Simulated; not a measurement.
Frontier orbitals of C2H6MoO2S (`C[O][Mo]([CH3])(=[O])=[S]`).

```xyz
12

C    -1.374   -1.859   -0.025
O    -0.184   -1.124   -0.171
Mo    0.772    0.231    0.617
C     0.893    1.821   -0.745
O     2.358   -0.185    0.945
S    -0.177    1.023    2.330
H    -1.836   -1.968   -1.010
H    -2.067   -1.350    0.649
H    -1.141   -2.851    0.368
H     1.480    2.640   -0.325
H    -0.111    2.177   -0.985
H     1.387    1.446   -1.647
```

Charge 0, multiplicity 1. Correlated methods include outer-core shells of Mo, which these sets cover unevenly. Mo: def2 effective core potential. Geometry: relaxed with PBE0-D4/def2-TZVP. It is one conformer, not always the lowest. Basis def2-TZVPP, the Gaussian-basis code of the program.

Orbital energies of one run (eV). Highest occupied ones, from the top: -7.53, -8.11, -8.84, -9.07, -9.18, -10.02, -10.63, -11.19, -11.36, -11.91, -12.13, -13.55, -13.58, -14.31. Empty: -2.67, -2.38, -0.82, -0.52, 0.06, 0.19.

**Question.** Which functional gave them?
A. B97M-V
B. PBE0
C. r2SCAN
D. BLYP

**Answer.** B. HOMO energies: PBE0 -7.53, B97M-V -6.65, r2SCAN -6.59, BLYP -6.15 eV.

Wall-clock times of runs on this molecule (12 atoms): PBE0-D4/def2-TZVPP single point, 4.8 s; B97M-V/def2-TZVPP single point, 15 s; PBE0-D4/def2-TZVP relaxation, 79 s; PBE0-D4/def2-TZVP vibrational analysis, 4.2 min. They ran on 4 threads of Arm Neoverse V2. The hosts were shared, so the times are rough. The program was a development build.
